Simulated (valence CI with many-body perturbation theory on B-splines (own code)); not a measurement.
## E1 transitions of Pa75+

Method: relativistic CI+MBPT: six valence electrons over a frozen Dirac-Fock core [Ne], a basis of 9 s, 9 p, 8 d, 6 f, 3 g, 1 h functions for each j, with the one-electron correlation potential Σ1 (screened to all orders), the two-electron term Σ2, the three-electron term Σ3, Breit, model QED; selected single and double excitations, second order for the rest, scaled by the run's own slope (own B-spline code, finite nucleus).

No measured spectrum was set against this ion. As an estimate, large intervals hold to a few tenths of a per cent, small ones and those within an open d or f shell to about a per cent. Among the levels kept, up to 1200 cm⁻¹ of a level comes from second order outside the variational space, and about a tenth of that is noise between levels of different J, which matters for small intervals.

Lines 1 to 50 of 154 in falling wavelength, among levels below 1544.3 eV, chosen from the strongest by gf and those to the six lowest levels. Wavelengths and rates use the calculated energies. Electric multipoles are in the length gauge with retardation, E1 and E2 with the static RPA response of the core. Weak lines are less certain than strong ones. Lines between different terms over intervals too small for the method are left out, as are lines whose strength nearly cancels. The highest levels of a list are the least certain.

Levels are named by their leading jj configuration (3d3/2^4 stands for four electrons in 3d with j = 3/2), which in mixed levels can hold well under half, so a name can repeat and another be missing. Letters in brackets count levels of one name in rising energy.

| λ vac (Å) | Upper | Lower | A (s⁻¹) | log gf | Branch % |
| --- | --- | --- | --- | --- | --- |
| 290.2 | (3s 3p1/2^2 3p3/2^2 3d3/2) J=4 | (3s^2 3p1/2 3p3/2^2 3d5/2) J=5 | 1.48e+06 | -3.77 | 0.0 |
| 78.78 | (3s 3p1/2^2 3p3/2^2 3d3/2) J=2 | (3s^2 3p1/2 3p3/2^2 3d3/2) J=1 [d] | 4.76e+08 | -2.65 | 0.0 |
| 71.18 | (3s 3p1/2^2 3p3/2^2 3d3/2) J=2 | (3s^2 3p1/2 3p3/2^2 3d3/2) J=1 [c] | 7.75e+08 | -2.53 | 0.0 |
| 69.19 | (3s 3p1/2^2 3p3/2^2 3d3/2) J=1 | (3s^2 3p1/2 3p3/2^2 3d3/2) J=1 [c] | 4.51e+08 | -3.01 | 0.0 |
| 67.60 | (3s 3p1/2^2 3p3/2^2 3d3/2) J=2 | (3s^2 3p1/2 3p3/2^2 3d3/2) J=2 [c] | 1.11e+09 | -2.42 | 0.1 |
| 65.81 | (3s 3p1/2^2 3p3/2^2 3d3/2) J=1 | (3s^2 3p1/2 3p3/2^2 3d3/2) J=2 [c] | 7.97e+08 | -2.81 | 0.0 |
| 63.41 | (3s 3p1/2^2 3p3/2^2 3d3/2) J=3 | (3s^2 3p1/2 3p3/2^2 3d3/2) J=2 [c] | 5.56e+09 | -1.63 | 0.2 |
| 63.36 | (3s 3p1/2^2 3p3/2^2 3d3/2) J=2 | (3s^2 3p1/2 3p3/2^2 3d3/2) J=3 [b] | 3.27e+08 | -3.01 | 0.0 |
| 59.66 | (3s 3p1/2^2 3p3/2^2 3d3/2) J=3 | (3s^2 3p1/2 3p3/2^2 3d3/2) J=3 [b] | 1.61e+09 | -2.22 | 0.1 |
| 57.97 | (3s 3p1/2^2 3p3/2^2 3d3/2) J=2 | (3s^2 3p1/2 3p3/2^2 3d3/2) J=2 [b] | 1.16e+08 | -3.53 | 0.0 |
| 57.81 | (3s 3p1/2^2 3p3/2^2 3d3/2) J=4 | (3s^2 3p1/2 3p3/2^2 3d3/2) J=3 [b] | 1.45e+10 | -1.18 | 0.5 |
| 56.65 | (3s 3p1/2^2 3p3/2^2 3d3/2) J=1 | (3s^2 3p1/2 3p3/2^2 3d3/2) J=2 [b] | 2.56e+08 | -3.43 | 0.0 |
| 54.86 | (3s 3p1/2^2 3p3/2^2 3d3/2) J=3 | (3s^2 3p1/2 3p3/2^2 3d3/2) J=2 [b] | 1.04e+09 | -2.48 | 0.0 |
| 51.28 | (3s 3p1/2^2 3p3/2^2 3d3/2) J=2 | (3s^2 3p1/2 3p3/2^2 3d3/2) J=3 [a] | 5.09e+09 | -2.00 | 0.3 |
| 50.69 | (3s 3p1/2^2 3p3/2^2 3d3/2) J=2 | (3s^2 3p1/2 3p3/2^2 3d3/2) J=1 [b] | 1.89e+09 | -2.44 | 0.1 |
| 50.55 | (3s 3p1/2^2 3p3/2^2 3d3/2) J=3 | (3s^2 3p1/2 3p3/2^2 3d3/2) J=4 | 3.28e+09 | -2.06 | 0.1 |
| 50.26 | (3s 3p1/2^2 3p3/2^3) J=2 | (3s^2 3p1/2 3p3/2^3) J=2 | 2.13e+10 | -1.39 | 0.4 |
| 49.67 | (3s 3p1/2^2 3p3/2^2 3d3/2) J=1 | (3s^2 3p1/2 3p3/2^2 3d3/2) J=1 [b] | 1.85e+10 | -1.69 | 0.7 |
| 49.26 | (3s 3p1/2^2 3p3/2^2 3d3/2) J=2 | (3s^2 3p1/2 3p3/2^2 3d3/2) J=2 [a] | 2.43e+10 | -1.35 | 1.3 |
| 49.22 | (3s 3p1/2^2 3p3/2^2 3d3/2) J=4 | (3s^2 3p1/2 3p3/2^2 3d3/2) J=4 | 2.44e+10 | -1.10 | 0.8 |
| 48.83 | (3s 3p1/2^2 3p3/2^2 3d3/2) J=3 | (3s^2 3p1/2 3p3/2^2 3d3/2) J=3 [a] | 2.53e+10 | -1.20 | 0.9 |
| 48.71 | (3s 3p1/2^2 3p3/2^2 3d3/2) J=1 | (3s^2 3p1/2 3p3/2^2 3d3/2) J=0 | 1.09e+10 | -1.93 | 0.4 |
| 48.29 | (3s 3p1/2^2 3p3/2^2 3d3/2) J=1 | (3s^2 3p1/2 3p3/2^2 3d3/2) J=2 [a] | 1.57e+10 | -1.78 | 0.6 |
| 48.01 | (3s 3p1/2^2 3p3/2^3) J=2 | (3s^2 3p1/2 3p3/2^3) J=1 | 3.25e+10 | -1.25 | 0.7 |
| 47.58 | (3s 3p1/2^2 3p3/2^2 3d3/2) J=4 | (3s^2 3p1/2 3p3/2^2 3d3/2) J=3 [a] | 1.21e+10 | -1.43 | 0.4 |
| 46.99 | (3s 3p1/2^2 3p3/2^2 3d3/2) J=3 | (3s^2 3p1/2 3p3/2^2 3d3/2) J=2 [a] | 1.64e+10 | -1.42 | 0.6 |
| 46.46 | (3s 3p1/2^2 3p3/2^2 3d3/2) J=2 | (3s^2 3p1/2 3p3/2^2 3d3/2) J=1 [a] | 2.61e+10 | -1.37 | 1.4 |
| 46.38 | (3s^2 3p1/2 3p3/2^2 3d3/2) J=1 [a] | (3s^2 3p1/2 3p3/2^3) J=2 | 3.22e+10 | -1.51 | 1.0 |
| 45.60 | (3s 3p1/2^2 3p3/2^2 3d3/2) J=1 | (3s^2 3p1/2 3p3/2^2 3d3/2) J=1 [a] | 5.27e+09 | -2.31 | 0.2 |
| 44.45 | (3s^2 3p1/2 3p3/2^2 3d3/2) J=1 [a] | (3s^2 3p1/2 3p3/2^3) J=1 | 1.60e+10 | -1.85 | 0.5 |
| 43.89 | (3s^2 3p1/2 3p3/2^2 3d3/2) J=2 [a] | (3s^2 3p1/2 3p3/2^3) J=2 | 6.57e+09 | -2.02 | 38.3 |
| 42.81 | (3s^2 3p1/2 3p3/2^2 3d3/2) J=1 [b] | (3s^2 3p1/2 3p3/2^3) J=2 | 6.60e+10 | -1.26 | 2.2 |
| 42.40 | (3s^2 3p1/2 3p3/2^2 3d3/2) J=3 [a] | (3s^2 3p1/2 3p3/2^3) J=2 | 6.55e+09 | -1.91 | 2.3 |
| 42.38 | (3s 3p1/2^2 3p3/2^2 3d3/2) J=1 | (3s 3p1/2^2 3p3/2^3) J=2 | 3.92e+10 | -1.50 | 1.6 |
| 42.32 | (3s^2 3p1/2^2 3d3/2 3d5/2) J=2 | (3s^2 3p1/2^2 3p3/2 3d5/2) J=1 | 1.11e+10 | -1.83 | 1.2 |
| 42.25 | (3s^2 3p1/2^2 3p3/2 3d3/2) J=1 | (3s^2 3p1/2^2 3p3/2^2) J=0 | 1.05e+10 | -2.07 | 28.6 |
| 42.16 | (3s^2 3p1/2 3p3/2^2 3d3/2) J=2 [a] | (3s^2 3p1/2 3p3/2^3) J=1 | 3.70e+09 | -2.31 | 21.6 |
| 42.13 | (3s^2 3p1/2^2 3d3/2 3d5/2) J=3 | (3s^2 3p1/2^2 3p3/2 3d5/2) J=3 | 6.81e+09 | -1.90 | 0.8 |
| 41.85 | (3s^2 3p1/2 3p3/2^2 3d3/2) J=0 | (3s^2 3p1/2 3p3/2^3) J=1 | 2.85e+10 | -2.13 | 78.5 |
| 41.38 | (3s 3p1/2^2 3p3/2^2 3d3/2) J=3 | (3s 3p1/2^2 3p3/2^3) J=2 | 2.02e+10 | -1.44 | 0.8 |
| 41.26 | (3s^2 3p1/2^2 3d3/2 3d5/2) J=1 | (3s^2 3p1/2^2 3p3/2 3d5/2) J=1 | 5.33e+09 | -2.39 | 0.6 |
| 40.31 | (3s^2 3p1/2^2 3p3/2 3d3/2) J=2 | (3s^2 3p1/2^2 3p3/2^2) J=2 | 1.64e+10 | -1.70 | 100.0 |
| 40.18 | (3s^2 3p1/2^2 3d3/2 3d5/2) J=2 | (3s^2 3p1/2^2 3p3/2 3d5/2) J=3 | 1.15e+10 | -1.86 | 1.3 |
| 40.11 | (3s^2 3p1/2^2 3d3/2^2) J=2 | (3s^2 3p1/2^2 3p3/2 3d3/2) J=1 | 1.68e+10 | -1.69 | 33.5 |
| 40.09 | (3s^2 3p1/2^2 3d3/2^2) J=2 | (3s^2 3p1/2^2 3p3/2 3d3/2) J=3 | 1.41e+10 | -1.77 | 28.2 |
| 39.50 | (3s^2 3p1/2^2 3d3/2 3d5/2) J=4 | (3s^2 3p1/2^2 3p3/2 3d5/2) J=3 | 7.54e+09 | -1.80 | 0.8 |
| 39.11 | (3s^2 3p1/2^2 3d3/2 3d5/2) J=3 | (3s^2 3p1/2^2 3p3/2 3d5/2) J=2 | 1.28e+10 | -1.69 | 1.5 |
| 38.83 | (3s^2 3p1/2^2 3p3/2 3d3/2) J=3 | (3s^2 3p1/2^2 3p3/2^2) J=2 | 5.59e+09 | -2.05 | 100.0 |
| 38.82 | (3s^2 3p1/2^2 3p3/2 3d3/2) J=1 | (3s^2 3p1/2^2 3p3/2^2) J=2 | 2.63e+10 | -1.75 | 71.4 |
| 38.70 | (3s^2 3p1/2 3p3/2^2 3d3/2) J=2 [b] | (3s^2 3p1/2 3p3/2^3) J=2 | 8.04e+09 | -2.04 | 0.7 |

Run time: the run behind this took 6.9 min of wall time on one thread of Intel Xeon at 2.3 GHz. The host was shared with other jobs.
